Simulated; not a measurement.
Harmonic frequencies (cm⁻¹) at PBE0-D4/def2-TZVP from the program: 16, 58, 122, 128, 255, 297, 298, 301, 340, 348, 381, 383, 389, 414, 521, 552, 553, 600, 616, 662, 670, 682, 720, 731, 848, 850, 858, 912, 921, 2124, 2125, 2131, 2135, 2138, 2143, 2202, 2206, 2219, 2220.

(1) Which molecule is it?
A. `[SiH2]1[SiH2][GeH2][SiH2][GeH2]1`
B. `[SiH2]1[SiH2][GeH2][GeH2][SiH2]1`
C. `[GeH2]1[GeH2][GeH2][GeH2][GeH2]1`
D. `[SiH2]1[GeH2][SiH2][GeH2][GeH2]1`

## Answers

(1) D.

Wall times of runs on species here: PBE0-D4/def2-TZVP vibrational analysis (4 runs), 59 s to 5 min each. They ran on one NVIDIA H100 GPU, with 3 to 6 threads (processor not recorded). Some shared GPUs; development build.
